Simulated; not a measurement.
input.yaml

```yaml
crystal:
  periodic: [false, false, false]
  atoms:
    - { symbol: Ta, position_ang: [0.0, 0.0, 0.0] }
    - { symbol: O, position_ang: [2.37, 0.0, 0.0] }
    - { symbol: H, position_ang: [2.7071, -0.5308, 0.7903] }
    - { symbol: F, position_ang: [0.0, 0.0, 1.93] }
    - { symbol: Cl, position_ang: [0.0, 0.0, -2.47] }
    - { symbol: "N", position_ang: [-1.08, 1.8706, 0.0] }
    - { symbol: H, position_ang: [-1.6414, 2.1584, 0.8518] }
    - { symbol: H, position_ang: [-1.0486, 2.5007, -0.8518] }
    - { symbol: Cl, position_ang: [-1.235, -2.139, 0.0] }
    - { symbol: Cl, position_ang: [0.8734, -2.2878, -1.2946] }
    - { symbol: H, position_ang: [2.1134, -1.1827, -0.6692] }
basis:
  gaussian: { orbitals: def2-SVP }
hamiltonian:
  xc: hf
relax:
  f_tol: 0.15
  max_steps: 25
  restrain:
    - { distance: [0, 9], at: 3.67, k: 30.0 }
    - { distance: [10, 1], at: 2.21, k: 30.0 }
    - { distance: [0, 1], at: 2.02, k: 30.0 }
    - { distance: [10, 9], at: 1.37, k: 30.0 }
```

Command:

```bash
$ dft run input.yaml --threads 4 --pin off --max-ram 5120MiB --backend cpu --events-out ev --progress --plain --runs-dir out
```

Hardware: 4 threads of Arm Neoverse V1, on a shared host.

Task: Roughly how long does this run take, and how much memory?

Result: 28 s, with a peak of 0.46 GiB, for 10 ionic steps.
